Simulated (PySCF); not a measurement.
# Predicted spectroscopic data

Theoretical values (PySCF 2.14.0 with density-fitted response routines): PBE0/pcSseg-1 with gauge-including orbitals, structure optimised with GFN2-xTB. Rapidly exchanging positions averaged, no solvent, a single conformation, non-relativistic.

Chemical shifts δ = σref − σ; TMS for ¹H (σref 31.72), ¹³C (σref 186.93), all at this level. Splittings of carbon signals by F and P are missing where no couplings were computed. Where no couplings were computed, multiplicities follow the n + 1 count of equivalent neighbours, and m marks all less simple cases (inequivalent or close neighbours, rings, F or P nearby). Shifts are as computed. Against solution values, carbons near 30 ppm lie about +3 ppm off and those near 130 ppm about +5 ppm (rms about the fit 2.1 ppm; single classes can miss by 10 ppm). Of 1328 compounds with measured shifts, 309 miss one by over three times the rms of a fit or turn the order of signals round; such compounds aren't used in these exercises. Signals without a measured value on file couldn't be tested in this way; 1H shifts scatter by 0.2 ppm about their fit, and single ones miss by 0.5 ppm. OH and NH positions are gas-phase values without hydrogen bonding to other molecules.

**1.** `C=CO[SiH2]/C=C\[SiH3]`, C$_{4}$H$_{10}$OSi$_{2}$. ¹H NMR (500 MHz, computed): δ 7.45 (m, 1H), 7.27 (m, 1H), 6.73 (m, 1H), 5.37 (d, 2H), 4.46 (m, 1H), 4.39 (m, 1H), 4.11 (d, 3H). ¹³C{¹H} NMR (computed): δ 161.2, 156.6, 151.7, 95.1.

**2.** SMILES C1=CC(C#N)=C(N=C)O1, C$_{6}$H$_{4}$N$_{2}$O. ¹H NMR (500 MHz, computed): δ 8.06 (d, 1H), 7.38 (d, 1H), 7.28 (m, 1H), 6.91 (m, 1H). ¹³C{¹H} NMR (computed): δ 167.1 (C), 153.9 (CH2), 144.8 (CH), 123.4 (CH), 117.7 (C), 105.3 (C).

**3.** `CC1=C(F)CC=C1`, C$_{6}$H$_{7}$F. ¹H NMR (500 MHz, computed): δ 6.52 (m, 1H), 6.01 (m, 1H), 3.12 (m, 2H), 2.03 (s, 3H). ¹³C{¹H} NMR (computed): δ 174.5, 142.4, 127.5, 122.7, 41.5, 11.9.

**4.** `COC(=O)c1ccc(O)o1`, C$_{6}$H$_{6}$O$_{4}$. ¹H NMR (500 MHz, computed): δ 7.63 (m, 1H), 5.68 (m, 1H), 5.15 (br s, 1H), 3.98 (s, 3H). ¹³C{¹H} NMR (computed): δ 167.0, 164.2, 139.7, 132.0, 90.7, 53.1.

Run times: 4 timed runs behind this (PBE0/pcSseg-1 NMR shielding; inputs of 13 to 17 atoms) took 16 to 99 s of wall time each, on one thread of various Arm Neoverse and Intel Xeon processors. The hosts were shared, so the times are rough.
